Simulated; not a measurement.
Start from `C=C(F)[SiH2]S` and change one atom or group to get `C=C(F)I`.

PBE0-D4/def2-TZVP geometries, multiplicity 1. Each molecule was computed in one conformer, which needn't be the lowest.

Elements past krypton have def2 core potentials.  Spin–orbit coupling is left out; it splits and shifts lone-pair levels of the heavy atoms by tenths of an eV.

```csv
property,`C=C(F)[SiH2]S`
size of the dipole moment (PBE/def2-TZVPP) / D,0.93
HOMO–LUMO gap (PBE/def2-TZVPP) / eV,4.73
HOMO–LUMO gap (PBE0/def2-TZVPP) / eV,6.90
HOMO energy (PBE0/def2-TZVPP) / eV,-7.57
HOMO–LUMO gap (ωB97M-V/def2-TZVPP) / eV,11.14
LUMO energy (ωB97M-V/def2-TZVPP) / eV,1.37
```

(1) What does the change do to each property? (Best estimate.)

## Answers

(1) The calculation gave: 
```tsv
property	`C=C(F)I`	shift
size of the dipole moment (PBE/def2-TZVPP) / D	1.04	0.11
HOMO–LUMO gap (PBE/def2-TZVPP) / eV	4.26	-0.47
HOMO–LUMO gap (PBE0/def2-TZVPP) / eV	6.30	-0.60
HOMO energy (PBE0/def2-TZVPP) / eV	-7.31	0.26
HOMO–LUMO gap (ωB97M-V/def2-TZVPP) / eV	10.43	-0.71
LUMO energy (ωB97M-V/def2-TZVPP) / eV	1.00	-0.37
```

With PBE0 the HOMO rises by 0.26 eV and the LUMO falls by 0.33 eV, so the gap narrows by about 0.59 eV. PBE moves the HOMO by 0.16 eV and ωB97M-V by 0.35 eV. The zero-point energy changes by -71.3 kJ/mol with -12 modes. Dipoles are sizes alone; their direction can turn.

Positive LUMOs are unbound, so they and the gaps depend on the basis.

Wall times of runs on species here (6 to 10 atoms): PBE0-D4/def2-TZVPP single point (2 runs), 1.1 to 2.1 s each; B97M-V/def2-TZVPP single point (2 runs), 2.6 to 4.7 s each; PBE0-D4/def2-TZVP relaxation (2 runs), 11 to 22 s each; PBE0-D4/def2-TZVP vibrational analysis (2 runs), 54 to 62 s each. They ran on 2 to 4 threads of AMD EPYC 9R45 (where recorded). Some hosts were shared, so the times are rough. The program was a development build.
